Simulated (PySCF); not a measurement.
**Vertical excitation energies**

Species: C8H6N2.
SMILES: `C=Cc1cc(C#N)ccn1`

Computed with TDDFT CAM-B3LYP/def2-SVPD, vertical, gas phase, core orbitals frozen in the response in PySCF 2.14.0, density-fitted response routines. Geometry: GFN2-xTB, one conformer, isolated molecule. Torsions of this conformer, `[CH2:1]=[CH:2][c:3]1[cH:4][c:5]([C:6]#[N:7])[cH:8][cH:9][n:10]1`: C1–C2–C3–C4 180°.

```csv
state,E (eV),λ (nm),f,|μ| (D),symmetry,"main configurations (H = HOMO, L = LUMO)"
S1,4.46,278.2,0.0018,0.33,–,H-1→L (97%)
S2,4.58,270.9,0.150,2.94,A′,H→L (88%)
S3,5.26,235.9,0.0003,0.11,–,H-1→L+1 (95%)
S4,5.45,227.4,0.178,2.94,A′,"H→L+1 (64%), H-2→L (24%)"
S5,6.12,202.7,0.786,5.82,A′,"H-2→L (66%), H→L+1 (24%)"
S6,6.38,194.4,0.019,0.88,A′,"H-3→L (49%), H-2→L+1 (38%)"
S7,6.51,190.6,0.0000,0.01,–,H-4→L (81%)
S8,7.04,176.0,0.013,0.69,A″,H→L+2 (85%)
```

Triplets (Tamm–Dancoff): T1 3.18 eV, H→L (68%), H→L+1 (19%); T2 3.84 eV, H-1→L (92%); T3 3.98 eV, H→L+1 (42%), H→L (21%), H-2→L (19%).

The lowest singlet lies at 4.46 eV (278 nm, ultraviolet) and is very weak; its leading configuration is HOMO-1→LUMO (97%). The strongest level in the table is S5 at 6.12 eV (203 nm, f = 0.786). Löwdin shares by element: HOMO carbon 66% or more (atoms not listed hold the other 34%); LUMO carbon 38% or more, nitrogen 17% or more (atoms not listed hold the other 45%). Of the 8 states listed, 5 reach f = 0.01 and 2 stay under 0.0005. The listed states span 2.59 eV, and the widest gap between neighbours is 0.68 eV (S2 to S3). Orbital energies (eV): HOMO-3 -10.73, HOMO-2 -9.93, HOMO-1 -9.52, HOMO -8.61, LUMO -1.30, LUMO+1 -0.41, LUMO+2 1.10. Symmetry labels in Cs follow from the direction of the transition dipole and are given only for states with f of 0.002 or more. Only the lowest 8 singlets were computed, as vertical energies without vibronic structure.

The run took 81 s (grids of density and orbitals included) on an x86-64 server with one thread, on a shared host.
